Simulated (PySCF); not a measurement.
Computed structure and properties of Ac(OH)3

System: Ac(OH)3 (singlet); start: template (C3v). Method: PySCF 2.14.0, RKS PBE, Ac Stuttgart RSC 1997 with ECP60, O def2-SVP, H def2-SVP; non-relativistic Hamiltonian with scalar-relativistic core potentials where named; density fitting; no spin-orbit coupling.

Input of the relaxation:

```python
mol = gto.M(atom='''
Ac    -0.00000    -0.00000    -0.00381
O      2.29681    -0.00001    -0.00381
H      3.19679    -0.00001     0.34619
O     -1.14840     1.98910    -0.00381
H     -1.59839     2.76851     0.34619
O     -1.14841    -1.98909    -0.00381
H     -1.59840    -2.76850     0.34619''',
    basis={'Ac': 'Stuttgart RSC 1997', 'O': 'def2-SVP', 'H': 'def2-SVP'},
    ecp={'Ac': 'Stuttgart RSC 1997'},
    charge=0, spin=0)
mf = dft.RKS(mol, xc='PBE')
mf.grids.atom_grid = (50, 194)  # f atoms: unpruned, at least (60, 302)
mf = mf.density_fit()  # fitting sets: Ac AutoAux, O def2-universal-JKFIT, H def2-universal-JKFIT
mf.conv_tol = 1e-08; mf.max_cycle = 55
mf.kernel(dm0)  # dm0: converged density of the start geometry
# quasi-Newton relaxation in Cartesian coordinates to a largest gradient under 0.00045 Eh/bohr, steps kept in the point group
```

Run from Python with OMP_NUM_THREADS=4; the lines above give its settings. Where DIIS fails, smearing, a level shift and second-order steps follow.
It took 59 s on 4 threads of Arm Neoverse V2, with other jobs on the host, from the converged density of the start.

Course of the relaxation:

```
step  energy above end (eV)  largest force component within the symmetry (eV/Å)
   0                 0.2493                                               1.001
   1                 0.1501                                               0.434
   2                 0.0519                                               0.236
   3                 0.0383                                               0.571
   4                 0.0203                                               0.345
   5                 0.0091                                               0.083
   6                 0.0079                                               0.053
   7                 0.0043                                               0.130
   8                 0.0024                                               0.133
   9                 0.0005                                               0.078
  10                 0.0000                                               0.040
  11                 0.0000                                               0.020
```

Relaxed geometry (C3v):

```xyz
7

Ac    0.0000    0.0000   -0.6188
O     2.1289    0.0000    0.0454
H     2.9832    0.0000    0.5020
O    -1.0644    1.8437    0.0454
H    -1.4916    2.5836    0.5020
O    -1.0644   -1.8437    0.0454
H    -1.4916   -2.5836    0.5020
```

| contact | Å |
| --- | --- |
| Ac1–O2 (OH) | 2.230 |
| Ac1–O4 (OH) | 2.230 |
| Ac1–O6 (OH) | 2.230 |

On the finer grid (75, 302):

```json
{"HOMO": "-5.97 eV", "LUMO": "-1.87 eV", "Dipole about the centre of mass": "2.34 D", "Set of Mulliken populations of Ac1 outside the core potential": "s 4.15, p 12.15, d 11.34, f 0.55", "D3(BJ) dispersion energy (not in the energies)": "-0.095 eV"}
```

```
atom  Mulliken (e)  Löwdin (e)  spin (e)
 Ac1          0.80        0.32      0.00
  O2         -0.44       -0.20      0.00
  H3          0.17        0.09      0.00
  O4         -0.44       -0.20      0.00
  H5          0.17        0.09      0.00
  O6         -0.44       -0.20      0.00
  H7          0.17        0.09      0.00
```

On the grid (50, 194), as all that follows. Harmonic modes: a minimum; lowest 74 cm⁻¹ (negative: unstable), highest 3821 cm⁻¹, zero-point energy 0.972 eV.

Taking off one OH (charge -1, singlet; the rest: singlet) in vacuum, both parts rigid, costs 10.76 eV; the small basis without counterpoise inflates it. Most of it is the attraction of opposite charges; other ways to part are cheaper, and one spin state was tried for the rest.

Rigid scan of OH along the line from its metal:

(distance to O2 (Å), energy (eV)): (1.93, 1.099), (2.03, 0.423), (2.13, 0.093), (2.23, 0.000), (2.33, 0.071), (2.43, 0.249), (2.63, 0.776), (2.93, 1.691), (3.33, 2.793)

One start shape was tried, so this needn't be the lowest isomer.
